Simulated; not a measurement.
Born–Oppenheimer molecular dynamics of C$_{2}$H$_{2}$BO (6 atoms, charge 1, multiplicity 1). It starts from a relaxed structure.

The calculation used RHF/def2-SVP.

- ensemble: NVT, Nosé–Hoover chain
- time step: 3 fs
- steps asked: 40
- set temperature: 300 K
- thermostat: time constant 100 fs, chain length 3 (defaults)
- seed: 649834

First frame:

```xyz
6
Properties=species:S:1:pos:R:3
C 1.001 1.196 -1.107
C 0.371 0.446 -0.415
B -0.390 -0.462 0.427
O -1.029 -1.225 1.133
H 1.565 1.867 -1.727
H -1.517 -1.821 1.689
```

Q: What does the run give?

A: All steps were run.

| Item | Value |
| --- | --- |
| steps done | 40 |
| time covered | 120 fs |
| mean temperature over the second half | 6 K |
| spread of the potential energy over the second half | 4.1 meV per atom |
| mean potential energy of the second half above the start | 4346.1 meV per atom |

The conserved energy changed by up to 1.2e+08 meV per atom, so the integration failed: the time step of 3 fs is too long for the fastest motions that this run met, and the later frames carry no physical meaning.

Q: What happens to the structure?

A: Parted: C1–C2 1.20 → 19.06 Å, C1–H5 1.07 → 260.04 Å, O4–H6 0.95 → 7.06 Å. It ends as C + CBO + H + H (total charge +1). Pairs count as bonded within 1.25 times the sum of covalent radii (0.12 Å more for H–H). This is one draw of velocities; another would differ in detail.

Q: How do temperature and energy run in time?

A: 
| time (fs) | T (K) | potential energy less start (eV) | conserved less start (meV/atom) |
| --- | --- | --- | --- |
| 0.0 | 300 | 0.000 | 0.00 |
| 9.0 | 1919 | 1.445 | 380.44 |
| 18.0 | 3564 | 7.890 | 1676.18 |
| 27.0 | 2312 | 7.927 | 1652.63 |
| 36.0 | 4465 | 15.395 | 3261.96 |
| 45.0 | 3332 | 15.498 | 3252.82 |
| 54.0 | 160218 | 462.557 | 59477764.27 |
| 63.0 | 5 | 26.129 | 119524638.83 |
| 72.0 | 6 | 26.088 | 119524638.51 |
| 81.0 | 3 | 26.068 | 119524638.34 |
| 90.0 | 1 | 26.063 | 119524638.30 |
| 99.0 | 0 | 26.062 | 119524638.29 |
| 108.0 | 0 | 26.061 | 119524638.29 |
| 117.0 | 0 | 26.061 | 119524638.29 |

Run time: 18 s on 1 thread of Arm Neoverse V2 (shared host), peak memory 0.11 GiB.
